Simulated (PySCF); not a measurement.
**Electronic absorption of C4H4ClF3O**

Species: C4H4ClF3O.
SMILES: `O=C(Cl)CCC(F)(F)F`

Method: TDDFT B3LYP/def2-SVPD, vertical, gas phase, core orbitals frozen in the response in PySCF 2.14.0, density-fitted response routines. Geometry: GFN2-xTB, one conformer, isolated molecule. Torsions of this conformer, `[O:1]=[C:2]([Cl:3])[CH2:4][CH2:5][C:6]([F:7])([F:8])[F:9]`: O1–C2–C4–C5 -19°, C2–C4–C5–C6 -83°, C4–C5–C6–F7 -64°.

```csv
state,E (eV),ν̃ (cm⁻¹),f,|μ| (D),"main configurations (H = HOMO, L = LUMO)"
S1,5.18,41810,0.0000,0.05,H→L (98%)
S2,6.22,50200,0.0001,0.05,H-1→L (98%)
S3,6.77,54620,0.021,0.89,"H-2→L (83%), H→L+2 (13%)"
S4,7.86,63360,0.051,1.31,H→L+1 (92%)
S5,7.94,64080,0.055,1.36,"H→L+2 (44%), H-3→L (24%), H-1→L+2 (20%)"
S6,8.15,65750,0.042,1.16,"H-3→L (62%), H-1→L+2 (30%)"
S7,8.20,66170,0.0041,0.36,"H-2→L+2 (74%), H-2→L+1 (18%)"
S8,8.41,67860,0.184,2.40,"H-1→L+1 (39%), H→L+2 (22%), H-1→L+2 (10%)"
```

Triplets (Tamm–Dancoff): T1 4.68 eV, H→L (96%); T2 5.71 eV, H-2→L (84%); T3 6.07 eV, H-1→L (96%).

The lowest singlet comes at 239 nm (500 kJ/mol) in the ultraviolet; it is dark (f under 0.0005); its leading configuration is HOMO→LUMO (98%). The strongest level in the table is S8 at 8.41 eV (147 nm, f = 0.184). It is the last of those listed, so stronger ones may follow. S1 has the pattern of n→π* at C=O. Weighted by f, the mean energy of these states is 8.13 eV. The listed states span 3.23 eV, and the widest gap between neighbours is 1.08 eV (S3 to S4). Of the 8 states listed, 5 reach f = 0.01 and 2 stay under 0.0005. Singlets were solved by full linear response, triplets in the Tamm–Dancoff approximation.

The run took 75 s of wall time (grids of density and orbitals included) on one thread, Arm Neoverse V1 (aarch64), on a shared host, and the process peaked at 0.92 GiB of memory.
